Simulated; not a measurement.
Ionisation ladder of lawrencium, from Lr44+ to Lr65+. Each ion is in the ground configuration listed by NIST, and IE = E(next ion) - E(this ion). Method: scalar-relativistic Kohn-Sham, r2SCAN, spin-polarised, spherical densities, finite nucleus; open shells are filled with parallel spins first (spin-orbit coupling, left out, can overturn this in heavy ions); meta-GGA in the generalised Kohn-Sham scheme; Fermi nuclear charge, rms radius 5.95 fm (estimated from 0.836 A^(1/3) + 0.57 fm); computed with a radial shooting solver on a logarithmic mesh with Libxc functionals.

species,configuration,"IE, Delta-SCF (eV)",-e(HOMO) (eV),HOMO,"IE, NIST (eV)",kind,error (eV)
Lr44+,[Kr] 4d10 4f13,2259.4,2221.4,4f down,2100,theory,+159.4
Lr45+,[Kr] 4d10 4f12,2338.1,2299.7,4f down,2190,theory,+148.1
Lr46+,[Kr] 4d10 4f11,2417.7,2378.9,4f down,2290,theory,+127.7
Lr47+,[Kr] 4d10 4f10,2498.1,2458.9,4f down,2380,theory,+118.1
Lr48+,[Kr] 4d10 4f9,2579.3,2539.8,4f down,2470,theory,+109.3
Lr49+,[Kr] 4d10 4f8,2661.2,2621.4,4f down,2570,theory,+91.2
Lr50+,[Kr] 4d10 4f7,2771.7,2730.6,4f up,2670,theory,+101.7
Lr51+,[Kr] 4d10 4f6,2856.9,2815.4,4f up,2780,theory,+76.9
Lr52+,[Kr] 4d10 4f5,2942.9,2901.1,4f up,2860,theory,+82.9
Lr53+,[Kr] 4d10 4f4,3029.8,2987.6,4f up,2960,theory,+69.8
Lr54+,[Kr] 4d10 4f3,3117.5,3074.9,4f up,3060,theory,+57.5
Lr55+,[Kr] 4d10 4f2,3205.9,3163.0,4f up,3150,theory,+55.9
Lr56+,[Kr] 4d10 4f1,3295.0,3251.9,4f up,3250,theory,+45.0
Lr57+,[Kr] 4d10,3788.9,3751.3,4d,3741,theory,+47.9
Lr58+,[Kr] 4d9,3871.1,3833.4,4d down,3821,theory,+50.1
Lr59+,[Kr] 4d8,3953.4,3915.7,4d down,3906,theory,+47.4
Lr60+,[Kr] 4d7,4035.8,3998.1,4d down,3996,theory,+39.8
Lr61+,[Kr] 4d6,4118.3,4080.5,4d down,4082,theory,+36.3
Lr62+,[Kr] 4d5,4231.3,4192.1,4d up,4165,theory,+66.3
Lr63+,[Kr] 4d4,4316.6,4277.3,4d up,4360,theory,-43.4
Lr64+,[Kr] 4d3,4402.1,4362.8,4d up,4448,theory,-45.9
Lr65+,[Kr] 4d2,4487.7,4448.3,4d up,4540,theory,-52.3

Reference values: NIST Atomic Spectra Database (exp. = measured, semi-emp. = semi-empirical, theory = theoretical value adopted there). The ionisation energy per charge of the ion left behind rises most, in proportion, at Lr57+ ([Kr] 4d10), from 57.808 to 65.326 eV. Open shells are spherical and high-spin; term and fine-structure splittings are not resolved. Spin-orbit splitting is averaged out at the scalar-relativistic level.

Timing: 23 timed runs behind this needed 0.15 to 0.19 s of wall time each (median 0.17 s), on one thread (processor not recorded).
